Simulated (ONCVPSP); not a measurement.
**Plane-wave convergence, ONCV potential for uranium**

```
Element                 : U
Generator               : ONCVPSP 4.0.1
Type                    : optimised norm-conserving Vanderbilt (ONCV)
Functional              : LDA (Perdew-Wang 92)
Relativity              : scalar-relativistic
Frozen core             : [Xe] 4f14 5d10
Valence charge          : 14
Reference configuration : 5f3 6s2 6p6 6d1.5 7s1.5
Partial waves           : 6s+7s: rc 2.75 bohr, ncon 4, nbas 7, qcut 4.4 1/bohr, 3 projectors, debl 3.5 Ha; 6p: rc 2.70 bohr, ncon 4, nbas 8, qcut 4.5 1/bohr, 1 projector; 6d: rc 4.00 bohr, ncon 4, nbas 9, qcut 4.6 1/bohr, 2 projectors, debl 3.3 Ha; 5f: rc 1.55 bohr, ncon 4, nbas 8, qcut 10.4 1/bohr, local
Local potential         : the f channel
Core correction         : Teter function, fcfact 1.75, rcfact 1.3
```

Q: For each optimised wave give the share of its norm inside rc, the residual kinetic energy above qcut (Ha) and the cutoffs (Ha) for errors of 10, 1, 0.1 and 0.01 mHa per electron.

A:

| wave | norm inside rc | residual KE | 10 mHa | 1 mHa | 0.1 mHa | 0.01 mHa |
| --- | --- | --- | --- | --- | --- | --- |
| 6s | 0.988 | 2.1e-06 | 2.4 | 5.8 | 7.6 | 9.0 |
| 7s | 0.150 | 1.5e-05 | 2.2 | 6.3 | 8.4 | 10.7 |
| s projector 3 | 0.123 | 1.3e-03 | 8.1 | 10.1 | 25.4 | 30.0 |
| 6p | 0.914 | 4.9e-06 | 3.5 | 4.6 | 6.7 | 9.5 |
| 6d | 0.736 | 4.0e-10 | 3.4 | 4.8 | 6.1 | 7.2 |
| d projector 2 | 0.199 | 6.5e-07 | 5.9 | 8.1 | 8.9 | 9.7 |
| 5f | 0.627 | 7.1e-06 | 36.0 | 43.0 | 48.3 | 53.7 |

The occupied waves need 43 Ha and 48 Ha for 1 and 0.1 mHa. Note: ghosts flagged at negative energy: s at -53.6 eV, p at -74.4 eV; GHOST(+) flagged for d at 89.5 eV. A true bound ghost makes a file unfit for plane-wave use.

The ONCVPSP run behind this took 8 s of wall time on one thread (processor not recorded).
